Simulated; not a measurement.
Reactions of BH5N2S (`NB(N)S`).

Gas-phase electronic energies from the program, PBE0-D4/def2-TZVP geometries. CBS: MP2 limit from def2 TZ/QZ plus the TZ coupled-cluster correction, frozen cores. This one scheme is used for every species. def2 core potentials past Kr. For Mg, Na, Sn, W outer-core shells are correlated without core-valence functions, which leaves a few kJ/mol of doubt a bond. One conformer a species, not always the lowest.

(1) Order these by ΔE at CCSD(T)/CBS, lowest first. (Best estimate.)
A. `NB(N)S` + `[NH2][Sn]([F])([F])[F]` → `NB(N)N` + `[F][Sn]([F])([F])[SH]`
B. `NB(N)S` + `C=C(F)S` → `NBS` + `N/C=C(/F)S`
C. `NB(N)S` + `[Na][Cl]` → `NB(S)Cl` + `[NH2][Na]`
D. `NB(N)S` + `C[O][W]([NH2])(=[O])=[S]` → `COB(N)S` + `[NH2][W]([NH2])(=[O])=[S]`
E. `NB(N)S` + `[F][Mg][O][SiH3]` → `NB(S)O[SiH3]` + `[NH2][Mg][F]`
F. `NB(N)S` + `C[CH2][Mg][Cl]` → `CCB(N)S` + `[NH2][Mg][Cl]`
G. `NB(N)S` + `CC(N)=O` → `CB(N)S` + `NC(N)=O`

Largest T1 diagnostic: 0.022, for `[NH2][W]([NH2])(=[O])=[S]`.

## Answers

(1) A (-67.0 kJ/mol), F (-9.4 kJ/mol), D (+9.0 kJ/mol), G (+50.8 kJ/mol), E (+66.3 kJ/mol), B (+122.3 kJ/mol), C (+218.8 kJ/mol).

Wall-clock times of runs on species here: PBE0-D4/def2-TZVP vibrational analysis (21 runs), 4.3 s to 3.4 min each. They ran on 2 to 4 threads of various AMD EPYC and Arm Neoverse processors (where recorded), plus one NVIDIA H100 GPU for 2 of the runs. Some shared hosts and GPUs; development build.
